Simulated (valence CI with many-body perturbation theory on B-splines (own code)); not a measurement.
Level structure of Sg56+

Level of theory: valence CI with perturbative core correlation (CI+MBPT): four valence electrons over a frozen Dirac-Fock core [Kr] 4d10, radial functions for each j: 8 s, 8 p, 9 d, 9 f, 6 g, 3 h, 2 i, with the one-electron correlation potential Σ1 (screened to all orders), the two-electron term Σ2, the three-electron term Σ3, Breit, model QED; selected single and double excitations, second order for the rest, scaled by the run's own slope (own B-spline code, finite nucleus).

No measured spectrum was set against this ion. As an estimate, large intervals hold to a few tenths of a per cent, small ones and those within an open d or f shell to about a per cent. Core correlation moves these levels by up to 14000 cm⁻¹, and in measured spectra 5 to 20 % of such shifts remained as error; rates that hang on mixing are uncertain with them. Only levels of the ground parity were solved; by the run's estimate the other parity begins above the list, which can be wrong where configurations are misplaced. The start configuration was taken from a lighter ion of the sequence.

Levels 1 to 45 of 64, with energies above the lowest level, (4f5/2^4) J=4. "Leading %" is the weight of the configuration and term that name the level; weights of strongly mixed levels are sums over their largest components and can fall short. In the jj column 3d3/2^4 stands for four electrons in 3d with j = 3/2. Lifetimes count E1, E2, E3, M1 and M2 decay at the calculated energies, and are blank where another channel may lead or the interval is too uncertain; long ones can be off by a factor of two.

```
No.  Configuration  Term   J  E (eV)  Leading %  Lifetime      g  Second component               Leading jj
  1            4f4    3H   4   0.000         40            0.787       35 % 4f4 5I           4f5/2^4 (97 %)
  2            4f4    3F   2   6.759         39    25.1 s  0.850       17 % 4f4 3D           4f5/2^4 (99 %)
  3            4f4    3P   0  21.703         60    109 ms              26 % 4f4 5D           4f5/2^4 (98 %)
  4            4f4    5I   5  27.884         66   2.56 μs  0.945       28 % 4f4 3H     4f5/2^3 4f7/2 (98 %)
  5            4f4    5I   4  31.722         36   3.27 μs  0.943       19 % 4f4 3F     4f5/2^3 4f7/2 (96 %)
  6            4f4    5F   1  33.451         57   5.33 μs  0.272       36 % 4f4 3D     4f5/2^3 4f7/2 (99 %)
  7            4f4    3K   6  34.087         43    445 μs  0.961       25 % 4f4 5I     4f5/2^3 4f7/2 (95 %)
  8            4f4    3L   7  34.991         38    199 ms  0.976       34 % 4f4 3K     4f5/2^3 4f7/2 (97 %)
  9            4f4    3G   3  35.306         46   7.95 μs  0.940       21 % 4f4 5F     4f5/2^3 4f7/2 (99 %)
 10            4f4    3M   8  35.593         35    1.20 s  0.988       27 % 4f4 1L     4f5/2^3 4f7/2 (98 %)
 11            4f4    5G   2  35.792         39   5.87 μs  0.782       17 % 4f4 3D     4f5/2^3 4f7/2 (99 %)
 12            4f4    5G   3  36.720         36   2.51 μs  1.068       33 % 4f4 3F     4f5/2^3 4f7/2 (99 %)
 13            4f4    3P   2  38.423         30   16.2 μs  1.279       20 % 4f4 1D     4f5/2^3 4f7/2 (97 %)
 14            4f4    3I   5  41.013         24   33.2 μs  1.039       23 % 4f4 3G     4f5/2^3 4f7/2 (97 %)
 15            4f4    3F   4  45.112         29   49.9 μs  1.101       25 % 4f4 1G     4f5/2^3 4f7/2 (97 %)
 16            4f4    5D   1  48.307         58   3.78 μs  1.491       42 % 4f4 3P     4f5/2^3 4f7/2 (98 %)
 17            4f4    3G   4  51.523         22   29.8 μs  1.068       20 % 4f4 3H     4f5/2^3 4f7/2 (90 %)
 18            4f4    3H   6  51.788         30    248 μs  1.038       24 % 4f4 1I     4f5/2^3 4f7/2 (96 %)
 19            4f4    3G   5  55.368         25   38.0 μs  1.088       25 % 4f4 3H     4f5/2^3 4f7/2 (87 %)
 20            4f4    3F   3  55.538         27   67.7 μs  1.125       20 % 4f4 5D     4f5/2^3 4f7/2 (90 %)
 21            4f4    5D   2  55.649         32   27.0 μs  1.230       17 % 4f4 3P     4f5/2^3 4f7/2 (88 %)
 22            4f4    5I   6  59.461         62   1.40 μs  1.016       24 % 4f4 3K   4f5/2^2 4f7/2^2 (96 %)
 23            4f4    5I   7  62.966         47   2.66 μs  1.043       33 % 4f4 3L   4f5/2^2 4f7/2^2 (95 %)
 24            4f4    3M   8  64.443         39   2.95 μs  1.054       33 % 4f4 3K   4f5/2^2 4f7/2^2 (97 %)
 25            4f4    3H   4  65.321         26   1.39 μs  0.994       21 % 4f4 5F   4f5/2^2 4f7/2^2 (97 %)
 26            4f4    5I   5  65.610         20   1.84 μs  1.075       20 % 4f4 3G   4f5/2^2 4f7/2^2 (95 %)
 27            4f4    5F   2  66.436         60   1.72 μs  0.977       32 % 4f4 1D   4f5/2^2 4f7/2^2 (98 %)
 28            4f4    3G   3  66.916         43   1.86 μs  0.959       27 % 4f4 5F   4f5/2^2 4f7/2^2 (99 %)
 29            4f4    3P   1  68.251         62   2.59 μs  1.004       26 % 4f4 5F   4f5/2^2 4f7/2^2 (99 %)
 30            4f4    5S   2  68.609         42   2.08 μs  1.318       21 % 4f4 1D   4f5/2^2 4f7/2^2 (95 %)
 31            4f4    3M   9  68.794         73   4.06 μs  1.029       27 % 4f4 3L  4f5/2^2 4f7/2^2 (100 %)
 32            4f4    3L   8  69.465         59   8.27 μs  1.008       34 % 4f4 1L   4f5/2^2 4f7/2^2 (98 %)
 33            4f4    3F   4  69.959         42   2.88 μs  1.199       19 % 4f4 5F   4f5/2^2 4f7/2^2 (97 %)
 34            4f4    3P   0  70.932         90   7.13 μs               9 % 4f4 5D   4f5/2^2 4f7/2^2 (99 %)
 35            4f4    3H   5  71.200         37            1.030       27 % 4f4 3I   4f5/2^2 4f7/2^2 (96 %)
 36            4f4    3I   6  71.245         45   4.65 μs  1.025       32 % 4f4 3H   4f5/2^2 4f7/2^2 (98 %)
 37            4f4    3F   2  71.411         38   1.86 μs  0.722       29 % 4f4 5G   4f5/2^2 4f7/2^2 (98 %)
 38            4f4    5G   4  72.040         35   1.86 μs  1.077       17 % 4f4 1G   4f5/2^2 4f7/2^2 (90 %)
 39            4f4    3D   3  72.601         37   4.08 μs  1.146       36 % 4f4 3F   4f5/2^2 4f7/2^2 (95 %)
 40            4f4    3I   7  72.678         36            1.032       31 % 4f4 1K   4f5/2^2 4f7/2^2 (97 %)
 41            4f4    1I   6  73.640         33   5.67 μs  1.058       29 % 4f4 3H   4f5/2^2 4f7/2^2 (94 %)
 42            4f4    1N  10  75.124         57    980 μs  1.033       42 % 4f4 3M   4f5/2^2 4f7/2^2 (98 %)
 43            4f4    3H   4  76.580         40   3.14 μs  1.091       29 % 4f4 3F   4f5/2^2 4f7/2^2 (99 %)
 44            4f4    3H   5  77.322         27            1.049       24 % 4f4 3I   4f5/2^2 4f7/2^2 (91 %)
 45            4f4    3K   6  77.654         40   3.67 μs  1.066       29 % 4f4 5G   4f5/2^2 4f7/2^2 (96 %)
```

Where two levels of one J and parity lie close, their mixing, g and order are uncertain.

The ionisation energy to 4f3 4I°_9/2 of the next ion comes out as 3357 eV. All 64 levels together are meant to be complete up to 97.253 eV.

Time and hardware: the run behind this took 4.4 min (wall time) on one thread of Intel Xeon at 2.3 GHz. The host was shared with other jobs, which can slow a run.
